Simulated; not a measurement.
Results of a calculation; reference values are marked as such.
Ionisation ladder of mercury, from Hg XLV to Hg LXVI. Each ion is in the ground configuration listed by NIST, and IE = E(next ion) - E(this ion). Code: a radial shooting solver on a logarithmic mesh with Libxc functionals. Model: scalar-relativistic Kohn-Sham, PBE, spin-polarised, spherical densities, finite nucleus; open shells are filled with parallel spins first (spin-orbit coupling, left out, can overturn this in heavy ions); Fermi nuclear charge, rms radius 5.4648 fm.

| species | configuration | E (hartree) | IE, Delta-SCF (eV) | IE, NIST (eV) | kind | error (eV) |
|---|---|---|---|---|---|---|
| Hg XLV | [Kr] | -18327.9247 | 2396.9 | 2354 | theory | +42.9 |
| Hg XLVI | [Ar] 3d10 4s2 4p5 | -18239.8412 | 2456.3 | 2412 | theory | +44.3 |
| Hg XLVII | [Ar] 3d10 4s2 4p4 | -18149.5728 | 2515.2 | 2478 | theory | +37.2 |
| Hg XLVIII | [Ar] 3d10 4s2 4p3 | -18057.1427 | 2591.5 | 2539 | theory | +52.5 |
| Hg XLIX | [Ar] 3d10 4s2 4p2 | -17961.9068 | 2652.3 | 2745 | theory | -92.7 |
| Hg L | [Ar] 3d10 4s2 4p1 | -17864.4361 | 2712.4 | 2815 | theory | -102.6 |
| Hg LI | [Ar] 3d10 4s2 | -17764.7555 | 2996.9 | 2981 | theory | +15.9 |
| Hg LII | [Ar] 3d10 4s1 | -17654.6197 | 3065.8 | 3050 | semi-emp. | +15.9 |
| Hg LIII | [Ar] 3d10 | -17541.9528 | 5096.6 | 5055 | theory | +41.6 |
| Hg LIV | [Ar] 3d9 | -17354.6572 | 5237.1 | 5191 | theory | +46.1 |
| Hg LV | [Ar] 3d8 | -17162.1960 | 5378.6 | 5335 | theory | +43.6 |
| Hg LVI | [Ar] 3d7 | -16964.5344 | 5520.9 | 5490 | theory | +30.9 |
| Hg LVII | [Ar] 3d6 | -16761.6434 | 5663.8 | 5636 | theory | +27.8 |
| Hg LVIII | [Ar] 3d5 | -16553.5024 | 5848.8 | 5780 | theory | +68.8 |
| Hg LIX | [Ar] 3d4 | -16338.5617 | 5997.4 | 6041 | theory | -43.6 |
| Hg LX | [Ar] 3d3 | -16118.1596 | 6147.0 | 6192 | theory | -45.0 |
| Hg LXI | [Ar] 3d2 | -15892.2626 | 6297.2 | 6356 | theory | -58.8 |
| Hg LXII | [Ar] 3d1 | -15660.8438 | 6448.0 | 6508 | theory | -60.0 |
| Hg LXIII | [Ar] | -15423.8849 | 7085.0 | 6933 | theory | +152.0 |
| Hg LXIV | [Ne] 3s2 3p5 | -15163.5149 | 7217.5 | 7066 | theory | +151.5 |
| Hg LXV | [Ne] 3s2 3p4 | -14898.2762 | 7347.8 | 7211 | theory | +136.8 |
| Hg LXVI | [Ne] 3s2 3p3 | -14628.2484 | 7520.3 | 7350 | theory | +170.3 |

Reference values: NIST Atomic Spectra Database (exp. = measured, semi-emp. = semi-empirical, theory = theoretical value adopted there). The ionisation energy per charge of the ion left behind rises most, in proportion, at Hg LIII ([Ar] 3d10), from 58.958 to 96.162 eV. Open shells are spherical and high-spin; term and fine-structure splittings are not resolved. Spin-orbit splitting is averaged out at the scalar-relativistic level.

Cost: 23 timed runs behind this took 0.11 to 0.2 s of wall time each (median 0.13 s), on one thread (processor not recorded).
